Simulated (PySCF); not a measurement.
C$_{3}$H$_{7}$Al (SMILES C=C[CH2][AlH2]), singlet, at a GFN2-xTB geometry (such geometries of metal compounds can be far from the true shape).

Here is a job for PySCF.
```python
from pyscf import gto, scf, dft, solvent

mol = gto.M(
    atom='''
Al    0.784782    0.341326    1.205722
C    -0.366978   -1.002436    0.242608
C    -0.954931   -0.076887   -0.767237
C    -0.305001    0.361392   -1.840788
H    -1.143667   -1.518176    0.815325
H     0.238822   -1.770248   -0.255205
H    -1.955191    0.289384   -0.562299
H     0.683424   -0.001055   -2.079153
H    -0.753277    1.042453   -2.543726
H     1.080396    0.313410    2.728441
H     1.408788    1.514580    0.414731
''',
    basis='6-31g*',
    charge=0,
    spin=0,
    verbose=4,
)

mf = dft.RKS(mol)
mf.xc = 'pbe'
mf = mf.ddCOSMO()
mf.with_solvent.eps = 46.826
mf.kernel()
```

Task: What does this run give for the HOMO energy, nuclear repulsion energy, Mulliken (on the basis functions themselves) charges in atom order?

Result: 
```
Item                                                                                                                                                                   Result
------------------------------------------------------------------  ---------------------------------------------------------------------------------------------------------
HOMO energy                                                                                                                                                          -5.20 eV
nuclear repulsion energy                                                                                                                                          140.2453 Eh
Mulliken (on the basis functions themselves) charges in atom order  Al1 0.41, C2 -0.57, C3 -0.10, C4 -0.37, H5 0.18, H6 0.19, H7 0.16, H8 0.16, H9 0.15, H10 -0.11, H11 -0.09
```
